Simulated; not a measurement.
System: COSi (charge 0, triplet). 
Structure (B3LYP-D3(BJ)/def2-TZVP minimum search):
```
C
O 1 1.1573
Si 1 1.8101 2 180.00
```
Charge 0, spin multiplicity 3.

Parts of the frozen-core correlation energy in cc-pV(D+d)Z (hartree). Frozen orbitals: 7; correlated occupied orbitals by spin: 8 and 6; virtual: 36 and 38.

| term | value |
|---|---|
| reference (HF) | -401.61795 |
| MP2 opposite-spin | … |
| MP2 same-spin | -0.10096 |
| CCSD correlation | … |
| (T) | -0.01583 |
| CCSDT minus CCSD(T) | -0.00138 |
| T1 diagnostic | 0.024 |
| largest doubles amplitude | 0.078 |
| <S^2> of the reference | … |

Fill in the missing entries.


- MP2 opposite-spin, value: -0.25458
- CCSD correlation, value: -0.37521
- <S^2> of the reference, value: 2.062
